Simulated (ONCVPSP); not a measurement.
What one change does to a pseudopotential (Lr (Z = 103), ONCV)

```
Element                 : Lr (Z = 103)
Generator               : ONCVPSP 4.0.1
Type                    : optimised norm-conserving Vanderbilt (ONCV)
Functional              : PBE
Relativity              : scalar-relativistic
Frozen core             : [Xe] 4f14 5d10
Valence charge          : 25
Reference configuration : 5f14 6s2 6p6 6d1 7s1 7p1
Partial waves           : 6s+7s: rc 2.25 bohr, ncon 4, nbas 7, qcut 7.1 1/bohr, 2 projectors; 6p+7p: rc 2.80 bohr, ncon 5, nbas 8, qcut 4.2 1/bohr, 2 projectors; 6d: rc 4.00 bohr, ncon 3, nbas 8, qcut 4 1/bohr, 1 projector; 5f: rc 0.90 bohr, ncon 4, nbas 7, qcut 10.6 1/bohr, 1 projector
Local potential         : polynomial inside 0.60 bohr (lpopt 5, dvloc0 -1 Ha)
Core correction         : Teter function, fcfact 5.75, rcfact 1.55
```

All-electron outer shells of the reference configuration (PBE, scalar-relativistic, ld1.x):

```
shell  level (eV)  outermost node (bohr)  outermost maximum (bohr)
   5p     -321.10                   0.34                      0.58
   5d     -159.80                   0.36                      0.64
   6s      -72.83                   0.62                      1.07
   6p      -31.59                   0.72                      1.32
   5f      -13.51                   0.35                      0.76
   7s       -6.32                   1.40                      2.83
   6d       -2.59                   0.86                      2.07
   7p       -1.86                   1.85                      4.38
```

Change: all radii but the core radius scaled by about 1.25 (s 2.82, p 3.52, d 5.02, f 1.12 bohr); local potential polynomial inside 0.76 bohr (lpopt 5, dvloc0 -1 Ha).

Cutoffs: the cutoffs (Ha) at which the residual kinetic energy of the hardest occupied pseudo-wave falls to 1 and 0.1 mHa per electron; they do not see the model core or the augmentation charge, which bear on the density cutoff. Errors are all-electron minus pseudo energies relative to the spin-unpolarised reference configuration.

Q: Predict the effect on cutoff, ghosts and configuration errors.

A: The potential gets softer (243 Ha and 284 Ha → 150 Ha and 174 Ha); both files keep a bound ghost (d, p, s); the lowest positive-energy flag moves from p at 55.6 eV to p at 29.0 eV; of the 4 tests that both files solve, the error grows in 3 and shrinks in 0 by more than 15 % and 0.3 meV (median size 31.4 → 50.6 meV). A larger radius leaves more room for a smooth pseudo-wave, so fewer plane waves are needed. More of the atom is replaced by a form fitted at one configuration, so other configurations suffer.

| quantity | base | changed |
| --- | --- | --- |
| cutoff, loose | 243 Ha | 150 Ha |
| cutoff, tight | 284 Ha | 174 Ha |
| loose cutoff by channel | s 14 Ha, p 7.2 Ha, d 4.9 Ha, f 243 Ha | s 8.2 Ha, p 6.5 Ha, d 4.1 Ha, f 150 Ha |
| bound ghosts | s, p, d | s, p, d |
| GHOST(+) flags under 300 eV | p at 55.6 eV, d at 120.9 eV | p at 29.0 eV, s at 36.0 eV, d at 183.8 eV |
| error for 5f14 6s2 6p6 6d0 7s2 7p1, meV [ΔE -3.67 eV] | +19 | +32 |
| error for 5f14 6s2 6p6 6d0 7s2 7p0, meV [ΔE 0.19 eV] | +15 | +32 |
| error for 5f14 6s2 6p6 6d0 7s1 7p0, meV [ΔE 15.00 eV] | +44 | +120 |
| error for 5f13 6s2 6p6 6d1 7s2 7p1, meV [ΔE 9.79 eV] | +64 | +69 |
| rms error of d²Exc/dni dnj with the model core, mHa | 1.82 | 2.15 |

 A true bound ghost makes a file unfit for plane-wave use even where its test errors are small: the radial tests pick states by their node count and pass the ghost by.

Of two timed runs behind this, the shorter needed 6.1 s of wall time and the longer 6.7 s, on one thread (processor not recorded).
